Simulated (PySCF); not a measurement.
# A parent and its derivatives

Method used: TDDFT CAM-B3LYP/def2-SVPD, vertical, gas phase, core orbitals frozen in the response in PySCF. Geometries: GFN2-xTB; one conformer of each isolated species. Triplets are in the Tamm–Dancoff approximation.

Parent: `C[C@H]([SiH3])[SiH2]F`, with lowest singlet excitation energy 7.24 eV, mean static polarisability 76.3 au, HOMO–LUMO gap 10.56 eV, LUMO energy 0.81 eV, S1–T1 gap 0.36 eV. Its spectrum: 171 nm (f 0.004); 160 nm (f 0.020); 154 nm (f 0.009); 151 nm (f 0.014); 146 nm (f 0.002).

Shifts from the parent:

```tsv
change	SMILES	Δ S1 (eV)	Δ α (au)	Δ gap (eV)	Δ LUMO (eV)	Δ S1−T1 (eV)
C-C bond made double	C=C([SiH3])[SiH2]F	-1.47	-0.1	-0.85	-0.70	+1.22
NH inserted into a C-Si bond	C[C@@H]([SiH3])N[SiH2]F	-1.69	+8.3	-1.67	-0.01	-0.16
H on C replaced by SH	F[SiH2][C@H]([SiH3])CS	-1.86	+20.9	-1.46	-0.06	+0.08
H on Si replaced by CH2Cl	C[C@@H]([SiH3])[Si@@H](F)CCl	-0.48	+24.4	-0.31	-0.05	+0.26
H on Si replaced by CH2Cl	C[C@@H]([SiH2]F)[SiH2]CCl	-0.43	+23.9	-0.52	-0.15	+0.31
H on Si replaced by NHCH3	CN[Si@@H](F)[C@H](C)[SiH3]	-0.92	+19.3	-1.04	+0.26	-0.08
```

(1) Predict the same shifts for this change: NH inserted into a C-C bond (`CN[C@H]([SiH3])[SiH2]F`).

Answers

(1) Δ lowest singlet excitation energy -1.67 eV, Δ mean static polarisability +9.5 au, Δ HOMO–LUMO gap -1.99 eV, Δ LUMO energy -0.02 eV, Δ S1–T1 gap -0.17 eV. Spectrum: 223 nm (f 0.003); 218 nm (f 0.002); 186 nm (f 0.023); 183 nm (f 0.020); 181 nm (f 0.010). S1 falls most with H on C replaced by SH (-1.86 eV); all changes lower it. S1 is simply the lowest singlet of each species and needn't be the same kind of state throughout. Over these 7 changes the shifts of S1 and of the HOMO–LUMO gap correlate with r = 0.86.

Run times: 8 timed runs behind this (TDDFT CAM-B3LYP/def2-SVPD; inputs of 12 to 19 atoms) needed 23 s to 1.9 min of wall time each (median 61 s), on one thread of Arm Neoverse N1 or Arm Neoverse V1. The hosts were shared with other jobs, which can slow a run.
